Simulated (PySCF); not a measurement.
Match each property card to its molecule.

Structures:
1. `C#C[Si@@H](O)[SiH]([SiH3])[SiH3]`
2. `COCC(F)(F)F`
3. `C=C[SiH]1CC1`
4. `[CH3][In]([CH3])([CH3])<-[OH2]`
5. `CC(C)c1ncccp1`

Card P (geometry PBE0-D3(BJ)/def2-SVP):
- Rotational constants A, B, C: 4.604, 1.867, 1.788 GHz
- Static isotropic polarisability (B3LYP/def2-SVPD): 46.1 au
- Dipole moment (B3LYP/def2-SVPD): 2.03 D
- 13C chemical shifts (computed TMS as zero) by class (GIAO B97-2/pcSseg-2): 133.3 (1 C), 73.0 (1 C), 61.3 (1 C) ppm
- Strongest line among the 10 lowest singlet transitions (TDDFT B3LYP/def2-SVPD): S4 at 8.48 eV (146 nm, f = 0.034)

Card Q (geometry PBE0-D3(BJ)/def2-SVP):
- Rotational constants A, B, C: 2.503, 1.049, 0.879 GHz
- Static isotropic polarisability (wB97X-D/def2-SVPD): 113.9 au
- Lowest triplet excitation (Tamm–Dancoff) (TDA wB97X-D/def2-SVPD): 3.23 eV
- Strongest line among the 10 lowest singlet transitions (TDDFT wB97X-D/def2-SVPD): S7 at 6.21 eV (200 nm, f = 0.296)
- Vertical ionisation energy (ΔSCF wB97X-D/def2-SVPD): 8.92 eV

Card R (geometry PBE0-D3(BJ)/def2-SVP):
- Rotational constants A, B, C: 2.324, 2.210, 2.046 GHz
- Static isotropic polarisability (PBE0/def2-SVPD): 86.1 au
- HOMO energy (PBE0/def2-SVPD): -6.69 eV
- Isotropic shieldings of nuclei other than C and H, by class (GIAO KT2/pcSseg-1 (def2-TZVP on In)): 304 (1 O) ppm
- 13C chemical shifts (computed TMS as zero) by class (GIAO KT2/pcSseg-1 (def2-TZVP on In)): -6.2 (3 C) ppm
- Dipole moment (PBE0/def2-SVPD): 2.90 D

Card S (geometry GFN2-xTB):
* Rotational constants A, B, C: 1.438, 0.763, 0.567 GHz
* Static isotropic polarisability (wB97X-D/def2-SVPD): 142.1 au
* Dipole moment (wB97X-D/def2-SVPD): 1.35 D
* Point group: C1
* 13C chemical shifts (computed TMS as zero) by class (GIAO PBE0/pcSseg-1): 105.5 (1 C), 91.8 (1 C) ppm
* Lowest singlet excitation (TDDFT wB97X-D/def2-SVPD): 5.71 eV (217 nm, f = 0.039)

Card T (geometry PBE0-D3(BJ)/def2-SVP):
* Rotational constants A, B, C: 7.692, 2.714, 2.399 GHz
* Static isotropic polarisability (CAM-B3LYP/def2-SVPD): 75.4 au
* 13C chemical shifts (computed TMS as zero) by class (GIAO PBE/pcSseg-2): 143.9 (1 C), 140.2 (1 C), 0.4 (2 C) ppm
* Lowest triplet excitation (Tamm–Dancoff) (TDA CAM-B3LYP/def2-SVPD): 3.71 eV
* HOMO energy (CAM-B3LYP/def2-SVPD): -7.75 eV
* Vertical ionisation energy (ΔSCF CAM-B3LYP/def2-SVPD): 8.52 eV

All species are isolated and taken at one optimised geometry (atoms past krypton carry core potentials, spin–orbit coupling is left out). Electronic properties by PySCF. NMR classes are plain means over equivalent atoms (diastereotopic ones count apart unless rotation or inversion swaps them), as if these changed places fast.

Q: Which card belongs to which structure?

A: P = 2, Q = 5, R = 4, S = 1, T = 3. What ties each card to its structure:
- 1 (card S), C2H10OSi4, monoisotopic mass 162.0 u, 7 heavy atoms: 2 C in 2 classes; the least shielded carbon (105.5 ppm) is a terminal alkyne carbon; an asymmetric top with C = 0.567 GHz, the lowest such constant on the cards; polarisability 142.1 au for 86 electrons; dipole 1.35 D.
- 2 (card P), C3H5F3O, monoisotopic mass 114.0 u, 7 heavy atoms: 3 C in 3 classes; the least shielded carbon (133.3 ppm) is a CF3 carbon; an asymmetric top with C = 1.788 GHz; polarisability 46.1 au for 58 electrons; dipole 2.03 D.
- 3 (card T), C4H8Si, monoisotopic mass 84.0 u, 5 heavy atoms: 4 C in 3 classes; the least shielded carbon (143.9 ppm) is an alkene CH carbon; an asymmetric top with C = 2.399 GHz, the highest such constant on the cards; polarisability 75.4 au for 46 electrons.
- 4 (card R), C3H11InO, monoisotopic mass 178.0 u, 5 heavy atoms: 3 C in 1 class; an asymmetric top with C = 2.046 GHz; polarisability 86.1 au for 86 electrons; dipole 2.90 D. NMR values of atoms bound to In lack the spin–orbit term that these neighbours bring.
- 5 (card Q), C7H10NP, monoisotopic mass 139.1 u, 9 heavy atoms: an asymmetric top with C = 0.879 GHz; polarisability 113.9 au for 74 electrons.

Time and hardware: 13 timed runs behind this (inputs of 12 to 19 atoms) took 25 s to 8.3 min of wall time each (median 71 s), on one thread of Arm Neoverse N1 or Arm Neoverse V2 (where recorded). For example: KT2/pcSseg-1 In:def2-TZVP NMR shielding (16 atoms), 25 s; TDDFT B3LYP/def2-SVPD (12 atoms), 53 s; PBE0/pcSseg-1 NMR shielding (17 atoms), 65 s; TDDFT PBE0/def2-SVPD (16 atoms), 89 s; PBE/pcSseg-2 NMR shielding (13 atoms), 91 s; TDDFT wB97X-D/def2-SVPD (2 runs, 17 to 19 atoms), 1.9 to 8.3 min each. Each time covers all that its run computed. Some hosts were shared with other jobs, which can slow a run.
